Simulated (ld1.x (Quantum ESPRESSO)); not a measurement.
Pseudopotential generation for Ba: RRKJ, PBE, scalar-relativistic.

ld1.x (Quantum ESPRESSO) 7.5 was run on this input:

```
&input
   title='Ba', zed=56., rel=1, dft='PBE', iswitch=3,
   config='[Xe] 5d0 6s2 6p0',
   nld=3, rlderiv=3.50, eminld=-4.0, emaxld=5.0, deld=0.02
 /
 &inputp
   pseudotype=2, tm=.false., rho0=0.01, lloc=2,
   nlcc=.false.,
   file_pseudopw='Ba.UPF', file_wfcaegen='ae.wfc', file_wfcncgen='nc.wfc', file_beta='beta', file_chi='chi'
 /
3
5S  1  0   2.00   0.00  2.80  2.80  0.0
5P  2  1   6.00   0.00  2.90  2.90  0.0
5D  3  2   0.00   0.00  3.20  3.20  0.0
 &test
   configts(1)='5s2 5p6 5d0 6s2 6p0'
 /
```

Command:

```bash
ld1.x < Ba.in > Ba.out
```

Output (shortened: banner, matrices, multipoles, cross overlaps and the repeated all-electron block are left out):

```
[... start of the log left out ...]
     s(4D/4D) =  1.000000  <r> =   0.8004  <r2> =    0.7442  r(max) =   0.6957
     s(5D/5D) =  1.000000  <r> =   3.5600  <r2> =   15.5520  r(max) =   2.4897
     s(6S/6S) =  1.000000  <r> =   4.7902  <r2> =   25.9466  r(max) =   4.1564
     s(6P/6P) =  1.000000  <r> =   6.4470  <r2> =   47.4223  r(max) =   5.4040

     ------------------------ End of All-electron run ------------------------

     --------------------- Generating NC pseudopotential ---------------------

      Generating local pot.: lloc=2, matching radius rcloc =   3.2000

      Wfc   5S  rcut= 2.786  Estimated cut-off energy=        7.23 Ry
      Using 4 Bessel functions for this wfc, rho(0) = 0.010
      This function has    0 nodes for 0 < r <    2.786

      Wfc   5P  rcut= 2.929  Estimated cut-off energy=       21.44 Ry
      This function has    0 nodes for 0 < r <    2.929

       Warning: n=2, l=0 expected 1 nodes, found 2
       Setting wfc to zero for this iteration
       (This warning will only be printed once per wavefunction)

     ------------------- End of pseudopotential generation -------------------

     Computing logarithmic derivative in   3.51106
     Message from routine compute phi:
     negative determinant

      ld=  -0.160449 f2ae  0.063390 faenor  0.587965

 %%%%%%%%%%%%%%%%%%%%%%%%%%%%%%%%%%%%%%%%%%%%%%%%%%%%%%%%%%%%%%%%%%%%%%%%%%%%%%
     Error in routine run_pseudo (1):
     Errors in PS-KS equation
 %%%%%%%%%%%%%%%%%%%%%%%%%%%%%%%%%%%%%%%%%%%%%%%%%%%%%%%%%%%%%%%%%%%%%%%%%%%%%%

     stopping ...
```

The run stopped because the pseudo-atom solver did not find the valence states with the expected number of nodes, which is the usual sign of a ghost state.

The run took about 0.37 s on one core of a shared server CPU.
